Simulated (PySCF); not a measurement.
Geometries of 2 isomers of C4H8GeO, from PBE0-D3(BJ)/def2-SVP geometry optimisation, gas phase (PySCF 2.14.0). One conformer each, no zero-point energy, no frequencies.

Problem. Which isomer lies lower at this level?
A.
```xyz
14
angstrom
C      2.184   -0.363   -1.405
C      1.012   -0.153   -0.784
C      0.460    1.155   -0.497
C     -0.694    1.483    0.124
O     -1.649    0.720    0.663
Ge    -1.761   -1.044    0.996
H      2.809    0.473   -1.735
H      2.552   -1.372   -1.602
H      0.439   -1.038   -0.488
H      1.051    2.012   -0.834
H     -0.945    2.546    0.228
H     -3.071   -1.136    1.786
H     -0.545   -1.473    1.832
H     -1.842   -1.811   -0.333
```
B.
```xyz
14
angstrom
C      2.299    1.004   -0.342
C      1.734   -0.138    0.064
C      0.290   -0.396    0.031
C     -0.225   -1.566    0.459
O     -0.431    0.634   -0.455
Ge    -2.226    0.629   -0.597
H      1.684    1.819   -0.730
H      3.381    1.147   -0.297
H      2.348   -0.955    0.453
H     -1.296   -1.781    0.444
H      0.437   -2.345    0.838
H     -2.831    0.446    0.805
H     -2.519    2.012   -1.184
H     -2.646   -0.511   -1.539
```

Solution. B. That is `C=CC(=C)[O][GeH3]`, 3.5 kcal/mol below the other.

```
           SMILES                     atoms numbered as above       E (Eh)  relative (kcal/mol)  relative (kJ/mol)  dipole (D)
C=CC(=C)[O][GeH3]  [CH2:1]=[CH:2][C:3](=[CH2:4])[O:5][GeH3:6]  -2308.47107                  0.0                0.0        1.27
C=C/C=C\[O][GeH3]  [CH2:1]=[CH:2]/[CH:3]=[CH:4]\[O:5][GeH3:6]  -2308.46557                  3.5               14.4        1.33
```

Timing: of two timed runs behind this (PBE0-D3(BJ)/def2-SVP geometry optimisation; inputs of 14 atoms), the shorter took 60 s of wall time and the longer 2.3 min, on one thread (processor not recorded).
